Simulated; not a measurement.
The program was given this input:
Input:
```yaml
crystal:
  periodic: [false, false, false]
  atoms:
    - {symbol: B, position_ang: [0.02326551, -0.02584058, -0.04968969]}
    - {symbol: Br, position_ang: [-1.50209672, -1.12710392, -0.11364283]}
    - {symbol: Br, position_ang: [-0.00842187, 1.66897290, -0.86834960]}
    - {symbol: Br, position_ang: [1.50719494, -0.53817747, 0.98909095]}
basis:
  gaussian:
    orbitals: STO-3G
total_charge: 1
correlation: {method: sc_nevpt2, electrons: all, active_space: {window: {electrons: 5, orbitals: 5}}}
magnetization: {spin_polarized: false, initial_magnetization: 1}
```

Question: What does this run give for the number of basis functions and the total energy?

Answer: 
- number of basis functions: 59
- total energy: -7658.2684 Eh
